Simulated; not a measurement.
Relaxation of a periodic cell of 30 atoms, CO₂ (contents 10 CO2, density as packed 1.01 g/cm³ with natural masses), to a largest force component of 0.3 eV/Å in at most 15 steps.

Computed with DFT LDA, scalar-relativistic, plane waves, PAW. Settings: accuracy low, cutoff 420 eV, k mesh 1x1x1, fermi-dirac smearing 0.02 eV, no spin polarisation.

```xyz
30
Lattice="8.9876 0.0000 0.0000 0.0000 8.9876 0.0000 0.0000 0.0000 8.9876" Properties=species:S:1:pos:R:3:forces:R:3
C 3.013 6.182 8.492 0.10 0.04 -0.01
O 2.234 6.988 8.129 1.21 -1.19 0.47
O 3.792 5.376 8.855 -1.22 1.14 -0.53
C 0.572 4.668 4.629 0.01 -0.06 0.00
O -0.331 4.458 5.357 1.31 0.31 -1.07
O 1.475 4.878 3.901 -1.39 -0.33 1.02
C 8.398 0.556 3.071 -0.06 0.03 -0.08
O 9.161 0.783 3.941 -1.10 -0.29 -1.34
O 7.636 0.329 2.201 1.16 0.25 1.35
C 2.722 2.087 2.530 0.10 0.12 0.08
O 2.931 2.100 3.690 -0.34 -0.08 -1.74
O 2.514 2.074 1.370 0.16 -0.02 1.75
C 5.131 7.236 5.307 -0.05 -0.11 0.00
O 5.309 7.163 6.469 -0.30 0.10 -1.79
O 4.952 7.309 4.144 0.31 -0.05 1.70
C 5.297 0.162 0.433 0.06 -0.20 -0.01
O 5.359 1.270 0.829 -0.13 -1.65 -0.65
O 5.235 -0.947 0.038 0.05 1.81 0.73
C 0.823 3.047 8.113 0.11 -0.45 -0.06
O 0.822 4.222 8.199 0.51 -1.74 -0.69
O 0.824 1.871 8.027 -0.10 2.02 0.12
C 5.990 3.432 2.386 -0.23 -0.10 -0.17
O 4.839 3.578 2.175 1.93 -0.02 0.38
O 7.140 3.286 2.597 -1.99 -0.11 0.21
C 5.710 3.445 5.318 0.13 -0.13 0.16
O 6.407 2.506 5.463 -1.15 1.40 -0.24
O 5.013 4.384 5.172 1.03 -1.30 0.17
C 8.922 5.606 1.221 -0.09 0.00 -0.02
O 8.328 4.602 1.050 0.84 2.08 0.44
O 9.515 6.609 1.392 -0.89 -1.50 -0.17
```

Where does it end, and by what steps?

The run ended unconverged. Limits of this set-up: coarse k mesh, low accuracy level. After 14 steps the energy has fallen by 1.445 eV; O21 moved furthest, 1.50 Å.

| step | energy less start (eV) | largest force component (eV/Å) | accepted |
| --- | --- | --- | --- |
| 0 | 0.0000 | 2.084 | yes |
| 1 | -0.5754 | 0.794 | yes |
| 2 | -0.7789 | 0.406 | yes |
| 3 | -0.8984 | 0.625 | yes |
| 4 | -0.9934 | 0.575 | yes |
| 5 | -1.0756 | 0.360 | yes |
| 6 | -1.1355 | 0.562 | yes |
| 7 | -1.1872 | 0.442 | yes |
| 8 | -1.2278 | 0.705 | yes |
| 9 | -1.2676 | 0.812 | yes |
| 10 | -1.3110 | 0.929 | yes |
| 11 | -1.3562 | 0.770 | yes |
| 12 | -1.3941 | 0.527 | yes |
| 13 | -1.4119 | 0.724 | yes |
| 14 | -1.4450 | 0.369 | yes |

```xyz
30
Lattice="8.9876 0.0000 0.0000 0.0000 8.9876 0.0000 0.0000 0.0000 8.9876" Properties=species:S:1:pos:R:3
C 3.646 5.532 8.197
O 3.049 6.344 8.764
O 4.241 4.717 7.630
C 0.033 3.737 4.522
O -0.533 3.212 5.387
O 0.606 4.280 3.670
C 8.712 0.819 2.344
O 9.557 1.372 2.917
O 7.872 0.249 1.786
C 2.894 2.996 2.459
O 3.349 2.847 3.517
O 2.442 3.150 1.402
C 5.085 7.334 4.974
O 4.589 7.192 6.012
O 5.581 7.492 3.936
C 5.225 -0.268 1.385
O 4.911 0.757 1.838
O 5.524 -1.287 0.923
C 0.472 3.286 8.510
O 1.055 4.123 7.967
O -0.118 2.443 9.042
C 6.170 3.416 2.149
O 5.340 3.919 1.516
O 6.995 2.910 2.793
C 5.475 3.560 5.415
O 5.370 2.542 5.953
O 5.589 4.577 4.861
C 8.868 6.002 1.543
O 8.170 5.157 1.155
O 9.562 6.846 1.928
```

Run time: 56 s on 1 thread of Arm Neoverse V2, with other jobs on the host, peak memory 0.52 GiB.
